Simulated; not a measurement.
System: aminoborane, sum formula BNH4, charge 0, multiplicity 1. SMILES: NB

Atoms: B1, N2, H3, H4, H5, H6. Bonds: B1-N2, B1-H3, B1-H4, N2-H5, N2-H6.

Optimised bond lengths (Å) and angles (degrees) at several levels: SVWN5/def2-TZVP with the program; r2SCAN/def2-TZVP with the program; PBE0/def2-TZVP with the program.

```json
[
 {"coordinate": "B1-N2", "SVWN5/def2-TZVP": "1.379", "r2SCAN/def2-TZVP": "1.388", "PBE0/def2-TZVP": "1.385"},
 {"coordinate": "B1-H3", "SVWN5/def2-TZVP": "1.205", "r2SCAN/def2-TZVP": "1.196", "PBE0/def2-TZVP": "1.197"},
 {"coordinate": "N2-H5", "SVWN5/def2-TZVP": "1.018", "r2SCAN/def2-TZVP": "1.007", "PBE0/def2-TZVP": "1.006"},
 {"coordinate": "N2-B1-H3", "SVWN5/def2-TZVP": "118.8", "r2SCAN/def2-TZVP": "118.9", "PBE0/def2-TZVP": "119.0"},
 {"coordinate": "H3-B1-H4", "SVWN5/def2-TZVP": "122.5", "r2SCAN/def2-TZVP": "122.2", "PBE0/def2-TZVP": "122.0"},
 {"coordinate": "B1-N2-H5", "SVWN5/def2-TZVP": "123.2", "r2SCAN/def2-TZVP": "123.3", "PBE0/def2-TZVP": "123.2"},
 {"coordinate": "H5-N2-H6", "SVWN5/def2-TZVP": "113.6", "r2SCAN/def2-TZVP": "113.4", "PBE0/def2-TZVP": "113.5"}
]
```
